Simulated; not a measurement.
A nudged elastic band was laid between two geometries of C3H9NSi (14 atoms, charge 0, multiplicity 1).

All numbers below come from RKS PBE0-D4/6-31G.

| Property | Result |
| --- | --- |
| movable images | 9 |
| climbing image | yes |
| spring | 5.0 eV/Å² |
| optimiser | quadratic models (default) |
| start path | IDPP |
| force threshold | 0.05 eV/Å |
| iteration limit | 37 |
| end points | relaxed |

Initial state:

```xyz
14
Properties=species:S:1:pos:R:3
C -1.756 0.639 -0.551
C -0.497 -0.187 -0.505
Si -0.102 -1.535 0.790
N 0.497 0.149 0.542
C 1.801 0.685 0.199
H -1.555 1.626 -0.989
H -2.149 0.797 0.457
H -2.526 0.148 -1.155
H -0.065 -0.401 -1.493
H 0.759 -2.680 0.338
H -0.872 -1.794 2.043
H 2.304 0.142 -0.621
H 1.700 1.733 -0.105
H 2.448 0.651 1.080
```

Final state:

```xyz
14
Properties=species:S:1:pos:R:3
C -1.653 0.791 -0.656
C -0.410 -0.057 -0.605
Si -0.208 -1.671 0.397
N 0.407 0.009 0.631
C 1.741 0.578 0.626
H -2.311 0.473 -1.473
H -1.396 1.847 -0.817
H -2.206 0.724 0.285
H 0.173 -0.056 -1.538
H 0.717 -2.712 -0.165
H -1.160 -2.182 1.429
H 2.372 0.227 -0.211
H 1.676 1.672 0.562
H 2.244 0.325 1.564
```

Question: Which bonds break or form, and what moves?

Answer: No bond is made or broken. The dihedral H8–C1–C2–Si3 goes from -90 to 31°. The two ends are copies of one structure, up to a mirror image or an exchange of like atoms.

Question: Give the energies along the band, and the barrier.

Answer: The run converged. The highest image is number 5 of 0 to 10, 2.5 kcal/mol above the ends, which have the same energy within 2 meV. A vibrational analysis at the climbing image gives one clearly imaginary mode, 209i cm⁻¹: a first-order saddle point. Limits of this set-up: no polarisation functions.

```json
{"image": "0", "path coordinate (Å)": "0.00", "energy (kcal/mol)": "0.0", "dihedral H8–C1–C2–Si3 (°)": "-90"}
{"image": "1", "path coordinate (Å)": "0.36", "energy (kcal/mol)": "0.2", "dihedral H8–C1–C2–Si3 (°)": "-78"}
{"image": "2", "path coordinate (Å)": "0.71", "energy (kcal/mol)": "0.8", "dihedral H8–C1–C2–Si3 (°)": "-66"}
{"image": "3", "path coordinate (Å)": "1.07", "energy (kcal/mol)": "1.6", "dihedral H8–C1–C2–Si3 (°)": "-54"}
{"image": "4", "path coordinate (Å)": "1.42", "energy (kcal/mol)": "2.2", "dihedral H8–C1–C2–Si3 (°)": "-42"}
{"image": "5", "path coordinate (Å)": "1.78", "energy (kcal/mol)": "2.5", "dihedral H8–C1–C2–Si3 (°)": "-29"}
{"image": "6", "path coordinate (Å)": "2.13", "energy (kcal/mol)": "2.2", "dihedral H8–C1–C2–Si3 (°)": "-17"}
{"image": "7", "path coordinate (Å)": "2.48", "energy (kcal/mol)": "1.6", "dihedral H8–C1–C2–Si3 (°)": "-5"}
{"image": "8", "path coordinate (Å)": "2.84", "energy (kcal/mol)": "0.8", "dihedral H8–C1–C2–Si3 (°)": "7"}
{"image": "9", "path coordinate (Å)": "3.19", "energy (kcal/mol)": "0.2", "dihedral H8–C1–C2–Si3 (°)": "19"}
{"image": "10", "path coordinate (Å)": "3.54", "energy (kcal/mol)": "0.0", "dihedral H8–C1–C2–Si3 (°)": "31"}
```

Question: What is the geometry of the highest image?

Answer: 
```xyz
14
Properties=species:S:1:pos:R:3:forces:R:3
C -1.679 0.775 -0.635 0.01 0.00 0.01
C -0.425 -0.079 -0.593 -0.01 -0.01 -0.01
Si -0.176 -1.674 0.431 0.00 -0.02 0.00
N 0.426 0.010 0.621 -0.01 0.02 0.01
C 1.749 0.602 0.575 0.01 0.00 0.00
H -1.786 1.275 -1.605 0.00 0.00 0.00
H -1.610 1.540 0.144 -0.01 0.01 0.00
H -2.594 0.201 -0.457 0.00 -0.01 0.00
H 0.141 -0.096 -1.536 0.00 0.01 0.00
H 0.742 -2.722 -0.132 0.00 0.00 0.00
H -1.106 -2.174 1.488 0.00 0.00 0.00
H 2.362 0.254 -0.276 0.00 0.00 0.00
H 1.663 1.693 0.503 0.00 0.00 0.00
H 2.282 0.367 1.501 0.00 0.00 0.00
```

Question: What are the harmonic wavenumbers there?

Answer: 209i, 145, 193, 236, 315, 390, 532, 561, 598, 633, 675, 805, 921, 1004, 1092, 1126, 1133, 1163, 1211, 1267, 1394, 1452, 1492, 1528, 1531, 1546, 1549, 2175, 2226, 2979, 3056, 3068, 3090, 3150, 3156, 3162 cm⁻¹.

Run time: 3.2 min on 1 thread of Arm Neoverse V1 (shared host), peak memory 0.16 GiB.
